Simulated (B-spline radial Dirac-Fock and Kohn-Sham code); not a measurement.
## Core and valence levels of Bh⁸³⁺

System: Bh⁸³⁺, configuration 1s2 2s2 2p6 3s2 3p6 3d6 (predicted ground configuration); nuclear rms radius 5.9733 fm (A = 270).

Method: Dirac-Fock ΔSCF + Breit + QED. Computed with a radial B-spline solver. The model has no electron correlation. Energies are counted from the vacuum level.

All terms are in eV, carry their sign (relaxation lowers the binding energy) and add up to the binding energy; ⟨r⟩ is the mean radius of the orbital in the initial state.

| subshell | −ε (Koopmans) | relaxation | Breit | self-energy | vacuum polarisation | binding energy | ⟨r⟩ (bohr) |
| --- | --- | --- | --- | --- | --- | --- | --- |
| 1s | 177305.2 | -60.34 | -823.54 | -656.42 | 210.46 | 175975.4 | 0.011 |
| 2s | 40915.8 | -18.06 | -112.60 | -122.32 | 39.05 | 40701.9 | 0.044 |
| 2p1/2 | 39937.4 | -23.67 | -185.90 | -23.08 | 8.31 | 39713.1 | 0.034 |
| 2p3/2 | 31459.2 | -16.09 | -83.56 | -11.96 | -0.87 | 31346.8 | 0.047 |
| 3s | 15371.5 | -2.72 | -27.37 | -30.68 | 10.05 | 15320.8 | 0.112 |
| 3p1/2 | 14947.8 | -3.56 | -44.21 | -7.02 | 2.48 | 14895.5 | 0.104 |
| 3p3/2 | 12749.4 | -2.21 | -19.53 | -4.13 | -0.23 | 12723.3 | 0.124 |
| 3d | 11954.3 | -3.00 | -14.23 | 0.38 | -0.25 | 11937.2 | 0.111 |

For the deepest level, K (1s), the Breit terms make up -0.468 % of the binding energy, QED -0.253 % and orbital relaxation -0.034 %.

Spin-orbit splittings: 2p 8366.3 eV, 3p 2172.2 eV.

Going to the tabulated ground configuration of the next ion removes an electron from M4,5 (3d), computed at 11937.2 eV. NIST lists 11780 ± 190 eV as the ionisation energy of this species (theoretical), -157.20 eV from the computed value, within the stated uncertainty.
